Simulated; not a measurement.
The gradient vanishes at this geometry of Al(OH)3.

```xyz
7

Al     0.0933    -0.1163     0.1275
O     -1.1538    -1.2401     0.3026
H     -1.9944    -1.1880    -0.1454
O      0.0321     1.2515    -0.8682
H     -0.7118     1.4998    -1.4119
O      1.4937    -0.4001     1.0224
H      2.2408     0.1934     0.9732
```
Charge 0, spin multiplicity 1.

Problem. Minimum or saddle, according to PBE0/def2-TZVP, restricted?

Solution. Minimum. Harmonic wavenumbers (cm⁻¹): 228, 229, 239, 292, 322, 350, 568, 630, 655, 723, 924, 959 (the lowest ones). Another start of this set ends 1.59 kcal/mol lower at this level (same bonds; that end against this one: another conformation or arrangement; C3h).
